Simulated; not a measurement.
## Counterpoise correction, worked out

The pair of Cu⁺ (SMILES [Cu+], atom 1) and CH$_{3}$NO (SMILES NC=O, atoms 2–7), both closed shells, in one local arrangement (a lower one may exist), relaxed at PBE0-D4/def2-TZVP:

| atom | x (Å) | y (Å) | z (Å) |
| --- | --- | --- | --- |
| Cu1 | -0.2412 | -0.3804 | -2.7110 |
| N2 | 0.2096 | 0.6937 | 0.6569 |
| C3 | -0.1157 | -0.5164 | 0.2625 |
| O4 | -0.2719 | -0.8877 | -0.9102 |
| H5 | 0.3633 | 1.4453 | 0.0013 |
| H6 | 0.3133 | 0.8964 | 1.6390 |
| H7 | -0.2572 | -1.2510 | 1.0615 |

Computed with an electronic-structure code (basis: def2-TZVPPD); correlated methods freeze the cores. The 3s and 3p shells of Cu and Zn are frozen; filled d shells are correlated.

CCSD(T) total energies in eV:

| system | geometry | basis functions | energy |
| --- | --- | --- | --- |
| pair | pair | all | -49220.65807 |
| Cu⁺ | as in the pair | all (partner as ghosts) | -44602.01391 |
| CH$_{3}$NO | as in the pair | all (partner as ghosts) | -4616.41491 |
| Cu⁺ | as in the pair | its own | -44601.95759 |
| CH$_{3}$NO | as in the pair | its own | -4616.39734 |
| Cu⁺ | free (PBE0-D4 minimum) | its own | -44601.95759 |
| CH$_{3}$NO | free (PBE0-D4 minimum) | its own | -4616.47296 |

**Question.** Work out the interaction energy with and without the counterpoise correction, the superposition error, and the binding energy from the relaxed fragments.

**Answer.** Without correction: -49220.65807 − (-44601.95759) − (-4616.39734) = -2.30314 eV.
With correction (each fragment in the whole basis): -49220.65807 − (-44602.01391) − (-4616.41491) = -2.22925 eV = -51.41 kcal/mol.
The superposition error is the difference, 0.07389 eV, 3 % of the uncorrected value: each fragment borrows its partner's functions.
Deformation from the free shapes: 0.00000 eV for Cu⁺ and 0.07562 eV for CH$_{3}$NO.
Binding energy from relaxed fragments: -2.22925 + 0.00000 + 0.07562 = -2.15363 eV = -49.66 kcal/mol (electronic, without zero-point energy; negative means bound). For comparison, the corrected interaction energy by CCSD(T) at an estimated basis limit (MP2 extrapolated from triple and quadruple zeta, plus CCSD(T) − MP2 in triple zeta) is -2.385 eV; triple zeta with the correction binds less.

No T1 diagnostic of these runs exceeds 0.023.

For scale, one of the runs: CCSD(T)/def2-TZVPPD, 232 basis functions, launched by `dft run in.yaml --threads 4 --pin off --events-out ev --progress --plain --max-ram 9574MiB`. The run took 95 s on 4 CPU threads of an Intel Xeon Platinum 8488C (shared host), with 4.1 GiB of host memory at its peak.
